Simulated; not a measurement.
Stretching the Ge3–H4 bond in BeFGeH3 (SMILES [F][Be][GeH3]) (multiplicity 1 held, fragments rigid). Energies count from the point at 1.542 Å.
Geometry at that point (charge 0, multiplicity 1):
```xyz
6

Be    -0.34700     0.98817    -0.89659
F     -0.69229     1.97146    -1.78875
Ge     0.20509    -0.58403     0.52991
H      1.10832    -1.65942    -0.10772
H      0.97519    -0.02594     1.74413
H     -1.02770    -1.32131     1.09162
```

R- and RO- levels are restricted; in cc, def2 and unpolarised 6-31G sets they are followed outwards from rest. Unrestricted levels (U-) break spin symmetry where that is lower. Levels need not reach the same state.

Cores are frozen in the correlated methods. Filled d and f shells under p-block atoms count as core.

The values were computed with an electronic-structure code (Gaussian orbitals). Each number belongs to the level named beside it.

Task: One of these levels gives 373.6 kJ/mol for the energy at R = 4.936 Å. Which?
(A) U-SCS-MP2/cc-pVDZ
(B) R-CCSD/cc-pVDZ
(C) R-CCSD(T)/cc-pVDZ

Result: B, R-CCSD/cc-pVDZ. The others give 334.6 (U-SCS-MP2/cc-pVDZ), 299.4 (R-CCSD(T)/cc-pVDZ). With the bond this far stretched, restricted coupled cluster fails: R-CCSD ends too high and the triples correction pulls R-CCSD(T) too low, so neither value is the true energy of breaking the bond.

Doubts at one or more of the structures used: a spin-contaminated determinant (U-SCS-MP2/cc-pVDZ); other coupled-cluster roots lie near (R-CCSD/cc-pVDZ, R-CCSD(T)/cc-pVDZ); T1 above 0.05 (R-CCSD/cc-pVDZ, R-CCSD(T)/cc-pVDZ); a restricted determinant that unrestricted orbitals would lower (R-CCSD/cc-pVDZ, R-CCSD(T)/cc-pVDZ).

The program is a first-principles code.
